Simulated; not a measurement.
Species: CH₃F₃Si (charge 0, singlet). 
Coordinates optimised at B3LYP-D3(BJ)/def2-TZVP:
```
Si
F 1 1.5847
F 1 1.5847 2 107.11
F 1 1.5847 2 107.11 3 114.64
C 1 1.8327 2 111.74 3 -122.68
H 5 1.0910 1 110.56 2 -60.00
H 5 1.0910 6 108.36 1 -121.31
H 5 1.0910 6 108.36 7 -117.39
```
Charge 0, spin multiplicity 1.

Basis-set convergence of Hartree-Fock and MP2 correlation energies (hartree) with the program. Correlated levels leave the core frozen unless marked. No spin-orbit coupling. No relativistic terms.

```
basis        functions       E(HF)  E(corr, MP2)
-----------  ---------  ----------  ------------
cc-pV(D+d)Z         94  -627.09552      -0.79620
cc-pV(T+d)Z        201  -627.25348      -1.04392
cc-pV(Q+d)Z        374  -627.28957      -1.13590
cc-pV(5+d)Z        629  -627.29773      -1.17466
```

Extrapolating the two largest sets (X = 4 and 5) as X^-3: E(corr) = (125·(-1.17466) - 64·(-1.13590))/61 = -1.2153 Eh, an estimate of the basis-set limit. The largest set recovers 96.7 % of it, the smallest 65.5 %.
